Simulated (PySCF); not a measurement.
Isomers of C6H8F3P, one conformer each; single-point electronic energies without zero-point terms and without any empirical dispersion term.

All values: PBE0/pcSseg-1 (PySCF, non-relativistic), each on one gas-phase PBE0-D3(BJ)/def2-SVP geometry that isn't relaxed in the solvent. The solvent is an IEF-PCM continuum (Bondi radii, 1.10 Å for H, scaled by 1.2). The model holds no explicit solvent molecules, cavitation or dispersion.

```csv
isomer,"relative energy, gas (kcal/mol)",dipole (D)
`CC1=CCCP1C(F)(F)F`,0.0,2.67
`CC#CP(C)CC(F)(F)F`,23.0,3.56
`CC1=CP1CCC(F)(F)F`,25.8,2.91
`CC(C)C1=CP1C(F)(F)F`,33.5,3.22
`C=[P@@]1(C(F)=C(F)F)C[C@H]1C`,89.6,2.29
```

Question: How do the relative energies look in chloroform (ε = 4.711)?

Answer: 
```csv
isomer,"relative energy, solvent (kcal/mol)",E(solvent) − E(gas) (kcal/mol),dipole in solvent (D)
`CC1=CCCP1C(F)(F)F`,0.0,-2.5,3.21
`CC#CP(C)CC(F)(F)F`,21.5,-3.9,4.12
`CC1=CP1CCC(F)(F)F`,25.0,-3.3,3.25
`CC(C)C1=CP1C(F)(F)F`,33.5,-2.5,3.75
`C=[P@@]1(C(F)=C(F)F)C[C@H]1C`,88.7,-3.4,2.94
```

The order is unchanged. Conformers: `[CH3:1][C:2]1=[CH:3][CH2:4][CH2:5][P:6]1[C:7]([F:8])([F:9])[F:10]` with C2–C3–C4–C5 -13°, C3–C4–C5–P6 17°, C4–C5–P6–C7 84°, C1–C2–P6–C5 -173°; `[CH3:1][C:2]#[C:3][P:4]([CH3:5])[CH2:6][C:7]([F:8])([F:9])[F:10]` with C3–P4–C6–C7 -178°; `[CH3:1][C:2]1=[CH:3][P:4]1[CH2:5][CH2:6][C:7]([F:8])([F:9])[F:10]` with C3–P4–C5–C6 66°, P4–C5–C6–C7 179°; `[CH3:1][CH:2]([CH3:3])[C:4]1=[CH:5][P:6]1[C:7]([F:8])([F:9])[F:10]` with C1–C2–C4–C5 0°; `[CH2:1]=[P@@:2]1([C:3]([F:4])=[C:5]([F:6])[F:7])[CH2:8][C@H:9]1[CH3:10]` with C1–P2–C3–F4 98°. `CC#CP(C)CC(F)(F)F` gains most from the continuum, and it has the largest gas-phase dipole. The gains span 1.4 kcal/mol, the gas-phase energies 89.6 kcal/mol.

Time and hardware: 10 timed runs behind this (PBE0/pcSseg-1 NMR shielding; inputs of 18 atoms) took 33 to 77 s of wall time each (median 46 s), on one thread of various Arm Neoverse and Intel Xeon processors. The hosts were shared, so the times are rough.
